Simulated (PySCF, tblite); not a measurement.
Isomers of C7H7F3N2, one GFN2-xTB conformer each. Single-point energies are computed at PBE0/pcSseg-1 (PySCF, gas phase, no added dispersion term), electronic only.

```csv
SMILES,GFN2-xTB relative energy (kcal/mol)
CCc1nnccc1C(F)(F)F,5.0
C=CC(C=C)=N/N=C/C(F)(F)F,53.6
C=CCn1nccc1C(F)(F)F,6.8
FC(F)(F)c1ccnn1C1CC1,0.0
```

Conformers: `[CH3:1][CH2:2][c:3]1[n:4][n:5][cH:6][cH:7][c:8]1[C:9]([F:10])([F:11])[F:12]` with C1–C2–C3–N4 -83°; `[CH2:1]=[CH:2][C:3]([CH:4]=[CH2:5])=[N:6]/[N:7]=[CH:8]/[C:9]([F:10])([F:11])[F:12]` with C1–C2–C3–C4 15°, C2–C3–C4–C5 -178°, C3–N6–N7–C8 107°; `[CH2:1]=[CH:2][CH2:3][n:4]1[n:5][cH:6][cH:7][c:8]1[C:9]([F:10])([F:11])[F:12]` with C1–C2–C3–N4 -129°, C2–C3–N4–N5 -115°; `[F:1][C:2]([F:3])([F:4])[c:5]1[cH:6][cH:7][n:8][n:9]1[CH:10]1[CH2:11][CH2:12]1` with N8–N9–C10–C11 -52°.

Q: What does PBE0/pcSseg-1 give for the same structures?

A: 
```json
{"SMILES": "CCc1nnccc1C(F)(F)F", "PBE0/pcSseg-1 E (Eh)": "-679.17440", "PBE0/pcSseg-1 (kcal/mol)": "0.0", "GFN2-xTB (kcal/mol)": "5.0", "point group": "C1"}
{"SMILES": "C=CCn1nccc1C(F)(F)F", "PBE0/pcSseg-1 E (Eh)": "-679.16458", "PBE0/pcSseg-1 (kcal/mol)": "6.2", "GFN2-xTB (kcal/mol)": "6.8", "point group": "C1"}
{"SMILES": "FC(F)(F)c1ccnn1C1CC1", "PBE0/pcSseg-1 E (Eh)": "-679.16366", "PBE0/pcSseg-1 (kcal/mol)": "6.7", "GFN2-xTB (kcal/mol)": "0.0", "point group": "C1"}
{"SMILES": "C=CC(C=C)=N/N=C/C(F)(F)F", "PBE0/pcSseg-1 E (Eh)": "-679.09083", "PBE0/pcSseg-1 (kcal/mol)": "52.4", "GFN2-xTB (kcal/mol)": "53.6", "point group": "C1"}
```

GFN2-xTB puts FC(F)(F)c1ccnn1C1CC1 lowest instead; measured from each level's own lowest isomer, the values differ by up to 6.7 kcal/mol (FC(F)(F)c1ccnn1C1CC1: 0.0 against 6.7). As drawn, the lowest has an aromatic ring, which the highest lacks; the highest has a C=N bond and a C=C bond outside aromatic rings, which the lowest lacks. Neighbours under 2.5 kcal/mol apart (C=CCn1nccc1C(F)(F)F and FC(F)(F)c1ccnn1C1CC1) can change places with a better method, another conformer or zero-point energy.

Q: Which frontier levels, dipoles and rotational constants go with these structures?

A: 
```
                  SMILES  HOMO (eV, PBE0/pcSseg-1)  LUMO (eV)  dipole (D)       A, B, C (MHz)
      CCc1nnccc1C(F)(F)F                     -7.01      -2.02        1.80  1265, 895.5, 605.8
     C=CCn1nccc1C(F)(F)F                     -7.71      -0.48        0.67   1155, 1038, 633.0
    FC(F)(F)c1ccnn1C1CC1                     -7.36      -0.46        1.03  1434, 816.7, 598.4
C=CC(C=C)=N/N=C/C(F)(F)F                     -6.81      -2.04        3.99  1817, 401.5, 350.7
```

Q: What happens when harmonic zero-point energies from GFN2-xTB frequencies are added?

A: 
```json
{"SMILES": "CCc1nnccc1C(F)(F)F", "ZPE (kcal/mol)": "83.4", "electronic (kcal/mol)": "0.0", "with ZPE (kcal/mol)": "0.0"}
{"SMILES": "C=CCn1nccc1C(F)(F)F", "ZPE (kcal/mol)": "83.2", "electronic (kcal/mol)": "6.2", "with ZPE (kcal/mol)": "5.9"}
{"SMILES": "FC(F)(F)c1ccnn1C1CC1", "ZPE (kcal/mol)": "84.1", "electronic (kcal/mol)": "6.7", "with ZPE (kcal/mol)": "7.5"}
{"SMILES": "C=CC(C=C)=N/N=C/C(F)(F)F", "ZPE (kcal/mol)": "80.0", "electronic (kcal/mol)": "52.4", "with ZPE (kcal/mol)": "49.0"}
```

The zero-point energies span 4.1 kcal/mol. The order is unchanged.

Wall times with 19 atoms in the input, where recorded: PBE0/pcSseg-1 NMR shielding in PySCF (4 runs), 48 s to 2.7 min each. They ran on one thread of Arm Neoverse V2 (where recorded). Some hosts were shared with other jobs, which can slow a run.
